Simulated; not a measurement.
Species: C₃H₁₀OSi, SMILES `[SiH2](C(C)C)O` (charge 0, multiplicity 1), formula C$_{3}$H$_{10}$OSi.

How many basis functions does frozen-core CCSD(T)/def2-TZVPP // PBE0-D4/def2-TZVP use, how many core orbitals are frozen, and how many electrons are correlated?

306 basis functions and 9 frozen orbitals, which leaves 32 correlated electrons. Core time is of the order of minutes.
